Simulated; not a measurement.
All-electron atom: Fr2+ in [Hg] 6p3 7s2 (not the ground configuration).

Method: Dirac Kohn-Sham, RPBE, spin-unpolarised, spherical densities, finite nucleus; open shells fill j = l - 1/2 first; Fermi nuclear charge, rms radius 5.6951 fm; computed with a radial shooting solver on a logarithmic mesh with Libxc functionals.

Energy parts (eV):
part                       energy
total                  -661700.89
kinetic                 787776.05
electron-nucleus      -1686559.52
Hartree                 248854.96
exchange-correlation    -11772.38

Orbitals (lengths in bohr, moments of r in powers of bohr; r(90%) holds 90 % of the orbital's charge):
\begin{tabular}{lrrrrrr}
orbital & occ. & eigenvalue (eV) & <r^4> & <1/r> & <r^2> & r(90%) \\ \hline
1s1/2 & 2 & -101128.3 & 2.627e-07 & 111.3 & 0.0003058 & 0.0273 \\
2s1/2 & 2 & -18503.27 & 0.00003664 & 27.82 & 0.004546 & 0.0969 \\
2p1/2 & 2 & -17820.62 & 0.00002126 & 27.79 & 0.003165 & 0.0843 \\
2p3/2 & 4 & -14912.04 & 0.00003694 & 21.36 & 0.004337 & 0.0969 \\
3s1/2 & 2 & -4581.749 & 0.001310 & 10.17 & 0.02939 & 0.236 \\
3p1/2 & 2 & -4269.527 & 0.001122 & 10.09 & 0.02654 & 0.227 \\
3p3/2 & 4 & -3609.546 & 0.001681 & 8.398 & 0.03276 & 0.251 \\
3d3/2 & 4 & -3101.084 & 0.001082 & 8.300 & 0.02477 & 0.226 \\
3d5/2 & 6 & -2963.531 & 0.001217 & 7.941 & 0.02644 & 0.233 \\
4s1/2 & 2 & -1126.631 & 0.02756 & 4.345 & 0.1385 & 0.502 \\
4p1/2 & 2 & -987.9981 & 0.02851 & 4.237 & 0.1391 & 0.507 \\
4p3/2 & 4 & -821.0591 & 0.04153 & 3.655 & 0.1683 & 0.557 \\
4d3/2 & 4 & -596.3510 & 0.04552 & 3.467 & 0.1710 & 0.572 \\
4d5/2 & 6 & -565.2802 & 0.05071 & 3.341 & 0.1806 & 0.587 \\
4f5/2 & 6 & -271.5646 & 0.06256 & 3.044 & 0.1838 & 0.618 \\
4f7/2 & 8 & -263.9434 & 0.06609 & 2.996 & 0.1890 & 0.626 \\
5s1/2 & 2 & -244.5869 & 0.5625 & 1.873 & 0.6305 & 1.06 \\
5p1/2 & 2 & -193.6385 & 0.7077 & 1.758 & 0.6999 & 1.13 \\
5p3/2 & 4 & -157.8842 & 1.053 & 1.546 & 0.8527 & 1.25 \\
5d3/2 & 4 & -84.1162 & 2.105 & 1.305 & 1.166 & 1.49 \\
5d5/2 & 6 & -79.1152 & 2.383 & 1.260 & 1.240 & 1.53 \\
6s1/2 & 2 & -50.0677 & 14.86 & 0.7728 & 3.223 & 2.41 \\
6p1/2 & 2 & -36.3034 & 24.79 & 0.6796 & 4.108 & 2.75 \\
6p3/2 & 1 & -30.6545 & 38.06 & 0.6019 & 5.090 & 3.06 \\
6d3/2 & 0 & -14.9970 & 162.2 & 0.4188 & 10.29 & 4.42 \\
6d5/2 & 0 & -14.5057 & 180.8 & 0.4060 & 10.89 & 4.54 \\
7s1/2 & 2 & -15.0589 & 360.0 & 0.3327 & 16.12 & 5.35 \\
7p1/2 & 0 & -11.5801 & 636.7 & 0.2901 & 21.36 & 6.19 \\
7p3/2 & 0 & -10.4408 & 871.9 & 0.2685 & 25.05 & 6.69 \\
\end{tabular}

The highest occupied level is 7s1/2 at -15.059 eV. Summed over all electrons, <r^2> = 76.31 bohr^2, which gives a Langevin (diamagnetic) susceptibility term of -60.4 x 10^-6 cm^3/mol. The density falls to 0.001 e/bohr^3 at r = 5.08 bohr.

The calculation behind this took 0.14 s of wall time on one thread (processor not recorded).
